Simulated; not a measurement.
The gradient vanishes at this geometry of ZnI2 (point group C2v).

```xyz
3

Zn    -1.3625     0.1513     0.3887
I      0.5300     1.2253    -1.2307
I      0.8325    -1.3765     0.8419
```
Charge 0, spin multiplicity 3.

Q: A frequency calculation with PBE/def2-TZVP with def2 ECPs, unrestricted follows. What does it show?

A: Minimum. Harmonic wavenumbers (cm⁻¹): 85, 121, 169. At this level the state lies 233.4 kJ/mol above the end found at multiplicity 1. At this point <S²> = 2.00. Spin–orbit coupling is left out, which matters for heavy atoms.
